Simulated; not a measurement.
Q: Valence configurations of the nobelium ion No2+ (all share [Rn]). Calculated with a radial shooting solver on a logarithmic mesh with Libxc functionals: scalar-relativistic Kohn-Sham, BLYP, spin-unpolarised, spherical densities, finite nucleus; Fermi nuclear charge, rms radius 5.9 fm (estimated from 0.836 A^(1/3) + 0.57 fm). Order these by energy: 5f13 7p1; 5f12 7s2; 5f12 6d2; 5f12 7p2; 5f14; 5f12 7s1.5 7p0.5; 5f13.5 6d0.5; 5f11 6d1 7s2; 5f13 6d1; 5f13 7s1.

A: From the lowest, in eV above it: 5f14 0.000; 5f13.5 6d0.5 4.311; 5f13 7s1 6.777; 5f13 6d1 9.470; 5f13 7p1 13.405; 5f12 7s2 18.598; 5f12 7s1.5 7p0.5 22.225; 5f12 6d2 22.433; 5f12 7p2 33.488; 5f11 6d1 7s2 36.557. NIST lists [Rn] 5f14 as the ground configuration; this level of theory agrees among the configurations tried. The energies are those of spherical spin-averaged densities, not of single terms.

Cost: 10 timed runs behind this took 0.17 to 0.19 s of wall time each (median 0.17 s), on one thread (processor not recorded).
